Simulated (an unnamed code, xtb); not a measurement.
One start relaxed at several levels (xtb for GFN2-xTB, else the unnamed code in def2-TZVP; correlated levels with the program's default frozen cores; the unnamed code runs restricted): Ge2H2O2, drawn as [OH][Ge@H]1[O][Ge]1.

```xyz
6

O      0.3259    -1.5065     0.4463
Ge     0.3873     0.9565    -2.0891
O      0.6921     1.2677    -0.3566
Ge    -0.5161    -0.0240    -0.0950
H      0.7567    -1.2494     1.3001
H     -1.6457     0.5558     0.7942
```
Charge 0, spin multiplicity 1.

MP2 started from a stationary point reached with PBE0/def2-TZVP. Bonds are judged by distance (1.2 times the sum of covalent radii, 1.32 for bridging hydrogen, 1.5 where pieces are held stiffly; atoms across a flat four-ring of two O, N, S or halogen bridges, and doubly bridged s-block atoms, are not joined).

```
level     first stationary point  lowering from it (kcal/mol)                                           final structure  point group  Ge–Ge bonds (Å)  Ge–O bonds (Å)  Ge–H bonds (Å)  lowest mode (cm⁻¹)  rough cost (core-s, shared machine)
--------  ----------------------  ---------------------------  --------------------------------------------------------  -----------  ---------------  --------------  --------------  ------------------  -----------------------------------
GFN2-xTB                 minimum                          0.0  unit of GeH2O + GeO held by a long O···Ge bond of 2.42 Å           Cs                -  1.600 to 1.871           1.765                  58                                    -
PBE                      minimum                          0.0                                                same bonds           C1            2.457  1.781 to 1.972           1.565                 108                                  100
PBE0                     minimum                          0.0                                                same bonds           C1            2.422  1.765 to 1.907           1.548                 118                                  300
MP2                      minimum                          0.0                                                same bonds           C1              ___             ___             ___                 ___       900 (from a pre-relaxed start)
```

### Question
Estimate the withheld MP2 entries.

### Answer

- MP2, Ge–Ge bonds (Å): 2.403
- MP2, Ge–O bonds (Å): 1.777 to 1.927
- MP2, Ge–H bonds (Å): 1.536
- MP2, lowest mode (cm⁻¹): 122

GFN2-xTB: Another start of this set ends 16.7 kcal/mol lower at this level (bonds 1 Ge–H, 3 Ge–O, 1 H–O; C1).
PBE: Another start of this set ends 23.3 kcal/mol lower at this level (bonds 2 Ge–H, 4 Ge–O; C2v).
PBE0: Another start of this set ends 27.2 kcal/mol lower at this level (bonds 2 Ge–H, 4 Ge–O; C2v).
MP2: Another start of this set ends 32.7 kcal/mol lower at this level (bonds 2 Ge–H, 4 Ge–O; C2v).
